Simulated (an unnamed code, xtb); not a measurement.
Final energies of H4O3Si2 (drawn as O[SiH]1O[SiH2]O1), multiplicity 1 in kcal/mol relative to the start "unrefined distance-geometry conformer 4", each level at its own relaxed geometry (xtb for GFN2-xTB, else the unnamed code in def2-TZVP; the unnamed code runs restricted). A star marks a level that ends at another structure (bonds, symmetry or shape) than PBE0. These are local relaxations, not a global search.

The structure taken as zero, at PBE0/def2-TZVP:

```xyz
9

O      1.4468     0.8517     1.4546
Si     0.5353     0.8203     0.1169
O      0.6982    -0.5338    -0.8523
Si    -0.9278    -0.8715    -0.6602
O     -1.0839     0.4608     0.3374
H      1.4333     0.1032     2.0537
H      0.7950     2.0968    -0.5598
H     -1.7067    -0.7687    -1.9136
H     -1.1901    -2.1589     0.0233
```
Charge 0, spin multiplicity 1.

| start | ends at PBE0 as | GFN2-xTB | PBE | PBE0 |
|---|---|---|---|---|
| torsions set: H6-O1-Si2-O3 = 180 deg | same bonds (Cs); against the zero: another conformation, H–O–Si–O torsions 129° against 52° | 0.0* | 1.3 | 1.3 |
| unrefined distance-geometry conformer 4 | same bonds (Cs) | 0.0 | 0.0 | 0.0 |

* torsions set: H6-O1-Si2-O3 = 180 deg, GFN2-xTB: same bonds (Cs); against PBE0: H–Si 1.43/1.44/1.45 against 1.48 Å; sorted bond angles differing by up to 10°; H–O–Si–O torsions 50° against 129°.
